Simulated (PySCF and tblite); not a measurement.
Results of a calculation; reference values are marked as such.
C₃H₁₀Si₂, numbered as in [CH3:1][SiH:2]1[CH2:3][SiH2:4][CH2:5]1.

Search: ETKDG, MMFF94s, GFN2-xTB, 150 starts; geometries at GFN2-xTB. Free energies are TPSS-D3(BJ)/def2-TZVP single points with GFN2-xTB rigid-rotor and vibrational terms (modes under about 100 cm⁻¹ blended into free rotors). Symmetry numbers and mirror images are counted. Conformers within 2.5 kcal/mol (GFN2-xTB free energy) were kept, 4 at most. GIAO shieldings: PBE0/pcSseg-1. Shifts are against TMS (¹H), TMS (¹³C), TMS (²⁹Si) at the same level; of two unlike H on one atom, a is the less shielded. (PySCF 2.14, tblite 0.8.)

(1) What shifts does this protocol give at 298.15 K under fast conformational exchange?

GFN2-xTB leaves a saturated small ring flat here that puckers in reality. Unscaled ²⁹Si shifts at such levels can be off by tens of ppm; differences between conformers or isomers are more reliable. Shifts are unscaled: against experiment ¹³C can be off by 15 ppm or more and ¹H by 0.8 ppm.

## Answers

(1) ¹H: 5.19 (H2, 1H), 4.86 (H4a, 1H), 4.86 (H4b, 1H), 0.71 (H3a/H5a, 2H), 0.41 (H3b/H5b, 2H), 0.35 (H1, 3H) ppm. ¹³C: 0.1 (C1), -1.3 (C3/C5) ppm. ²⁹Si: -4.6 (Si2), -37.8 (Si4) ppm.

Cost: the calculation behind this (15 atoms in its input) took 33 s on one thread of AMD EPYC 9R45. The host was shared, so the time is rough.
